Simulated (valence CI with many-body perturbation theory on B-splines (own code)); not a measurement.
Results of a calculation; reference values are marked as such.
# Basis-set convergence for Th⁹⁺

Method: valence CI with perturbative core correlation (CI+MBPT): three valence electrons over a frozen Dirac-Fock core [Xe] 4f14 5d10, a basis of 7 s, 7 p, 7 d, 7 f, 4 g, 2 h functions for each j, with the one-electron correlation potential Σ1, the two-electron term Σ2, the three-electron term Σ3, Breit, model QED; selected CI, second order for the rest, scaled by the run's own slope (own B-spline code, finite nucleus).

No measured spectrum was set against this ion. As an estimate, levels hold to about 250 cm⁻¹ or 0.2 % of their energy and the worst to 1 %, as in measured heavy ions of charge 2 to 7; those with d or f electrons hold less well.

The reference run has the lowest level (6s^2 6p1/2) J=1/2 and an ionisation energy of 133.994 eV. Its largest variational space holds 10146 state functions.

Levels are named by their leading jj configuration (3d3/2^4 stands for four electrons in 3d with j = 3/2), which in mixed levels can hold well under half, so a name can repeat and another be missing. Letters in brackets count levels of one name in rising energy.

Changed runs:
A. basis 5 s, 5 p, 5 d, 5 f, 2 g
B. basis 4 s, 4 p, 4 d, 4 f

Excitation energies of the reference run in cm⁻¹, and shifts in cm⁻¹:

| Level | Reference | A | B |
| --- | --- | --- | --- |
| (6s^2 6p3/2) J=3/2 | 87578 | -15 | -53 |
| (6s 6p1/2^2) J=1/2 | 151446 | -45 | -127 |
| (5f5/2 6s^2) J=5/2 | 173200 | +389 | +1814 |
| (5f7/2 6s^2) J=7/2 | 179003 | +385 | +1789 |
| (6s 6p1/2 6p3/2) J=3/2 [a] | 218872 | -126 | -420 |
| (6s 6p1/2 6p3/2) J=5/2 | 232377 | -62 | -212 |
| (6s 6p1/2 6p3/2) J=3/2 [b] | 250163 | +8.1 | +46 |
| (6s 6p1/2 6p3/2) J=1/2 | 256488 | +48 | +249 |
| (5f5/2 6s 6p1/2) J=5/2 [a] | 304197 | +183 | +626 |
| (6s^2 6d3/2) J=3/2 | 309589 | +53 | +201 |
| (6s 6p3/2^2) J=5/2 | 310114 | -82 | -280 |
| (5f7/2 6s 6p1/2) J=7/2 [a] | 311676 | +236 | +908 |
| Ionisation energy (eV) | 133.994 | -0.019 | -0.055 |

Timing: 3 timed runs behind this took 67 to 85 s of wall time each, on one thread of Arm Neoverse V2. The hosts were shared, so the times are rough.
